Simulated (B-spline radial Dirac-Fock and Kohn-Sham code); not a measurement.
**Magnetic form factor of the 4d shell of Fm⁶²⁺**

System: fermium as Fm⁶²⁺, configuration [Kr] 4d2.

Method: relativistic Hartree-Fock (Dirac-Fock) wave functions, averaged over the configuration. Computed with a radial finite-basis atomic code. ⟨j_K⟩ is the integral of the 4d radial density with the spherical Bessel function j_K(4πsr), s = sin θ/λ.

```tsv
s (Å⁻¹)	⟨j0⟩	⟨j2⟩	⟨j4⟩
0	1.0000	0.0000	0.0000
0.05	0.9985	0.0006	0.0000
0.1	0.9938	0.0025	0.0000
0.15	0.9861	0.0055	0.0000
0.2	0.9755	0.0098	0.0000
0.25	0.9619	0.0151	0.0001
0.3	0.9455	0.0216	0.0002
0.35	0.9265	0.0290	0.0003
0.4	0.9050	0.0373	0.0005
0.45	0.8811	0.0465	0.0008
0.5	0.8550	0.0563	0.0012
0.6	0.7972	0.0777	0.0025
0.7	0.7333	0.1006	0.0044
0.8	0.6650	0.1240	0.0071
0.9	0.5942	0.1470	0.0108
1	0.5227	0.1686	0.0155
1.1	0.4522	0.1881	0.0213
1.2	0.3842	0.2048	0.0281
1.4	0.2605	0.2280	0.0444
1.6	0.1591	0.2360	0.0631
```

Radial moments of the shell: ⟨r²⟩ = 0.08415, ⟨r⁴⟩ = 0.01030, ⟨r⁶⟩ = 0.001638 in powers of bohr.
